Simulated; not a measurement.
Reactions of `C[SiH2]C(=O)O`.

Program: an electronic-structure code. Geometries: PBE0-D4/def2-TZVP. ΔE: electronic, gas phase. CCSD(T)/CBS adds triple-zeta CCSD(T) − MP2 to the extrapolated MP2 energy (def2 sets, frozen cores). This one scheme is used for every species. DFT in def2-TZVPP. B3LYP here is the variant with VWN-RPA as its local correlation; programs differ in this. Elements past krypton have def2 core potentials. For Ga, Se, Te outer-core shells are correlated without core-valence functions, which leaves a few kJ/mol of doubt a bond. Scalar relativity is left out up to krypton. One conformer a species, not always the lowest.

```json
{"reaction": "`C[SiH2]C(=O)O` + `N[SiH](O)O` → `C[SiH2]N[SiH](O)O` + `O=CO`", "CCSD(T)/CBS(def2) (kJ/mol)": "?"}
{"reaction": "`C[SiH2]C(=O)O` + `[SiH3][TeH]` → `C[SiH2][Te][SiH3]` + `O=CO`", "CCSD(T)/CBS(def2) (kJ/mol)": "-80"}
{"reaction": "`C[SiH2]C(=O)O` + `CSS` → `C[SiH2]SSC` + `O=CO`", "CCSD(T)/CBS(def2) (kJ/mol)": "?"}
{"reaction": "`C[SiH2]C(=O)O` + `CSBS` → `C[SiH2]BS` + `CSC(=O)O`", "CCSD(T)/CBS(def2) (kJ/mol)": "97"}
{"reaction": "`C[SiH2]C(=O)O` + `N[SiH2]F` → `C[SiH2]N[SiH2]F` + `O=CO`", "CCSD(T)/CBS(def2) (kJ/mol)": "-67"}
{"reaction": "`C[SiH2]C(=O)O` + `ClB(Cl)[SeH]` → `O=C(O)[SiH2][SeH]` + `CB(Cl)Cl`", "CCSD(T)/CBS(def2) (kJ/mol)": "?"}
{"reaction": "`C[SiH2]C(=O)O` + `[OH][AlH2]` → `C[SiH2][AlH][OH]` + `O=CO`", "CCSD(T)/CBS(def2) (kJ/mol)": "-9"}
{"reaction": "`C[SiH2]C(=O)O` + `BN(C)[SiH2]N` → `N[SiH2]C(=O)O` + `BN(C)[SiH2]C`", "CCSD(T)/CBS(def2) (kJ/mol)": "7"}
{"reaction": "`C[SiH2]C(=O)O` + H₂Te → `C[SiH2][TeH]` + `O=CO`", "CCSD(T)/CBS(def2) (kJ/mol)": "-74"}
{"reaction": "`C[SiH2]C(=O)O` + `C#[C][Ga]([C]#C)[C]#C` → `C#C[SiH2]C(=O)O` + `C#[C][Ga]([CH3])[C]#C`", "CCSD(T)/CBS(def2) (kJ/mol)": "12"}
```

(1) Fill in the missing values. (Estimate.)

Largest T1 diagnostic: 0.016, for `O=CO`.

## Answers

(1) The calculation gave: `C[SiH2]C(=O)O` + `N[SiH](O)O` → `C[SiH2]N[SiH](O)O` + `O=CO`: -67.5 kJ/mol; `C[SiH2]C(=O)O` + `CSS` → `C[SiH2]SSC` + `O=CO`: -75.2 kJ/mol; `C[SiH2]C(=O)O` + `ClB(Cl)[SeH]` → `O=C(O)[SiH2][SeH]` + `CB(Cl)Cl`: -5.9 kJ/mol.

Wall times of runs on species here (3 to 15 atoms): PBE0-D4/def2-TZVPP single point (26 runs), 0.25 to 13 s each on 2 to 4 threads, plus one NVIDIA H100 GPU for 2 of the runs; CCSD(T)/def2-TZVPP single point (26 runs), 0.75 s to 13 min each on 2 to 4 threads, plus one NVIDIA H100 GPU for 3 of the runs. They ran on various AMD EPYC, Arm Neoverse and Intel Xeon processors (where recorded). Some hosts and some GPUs were shared, and the program was a development build.
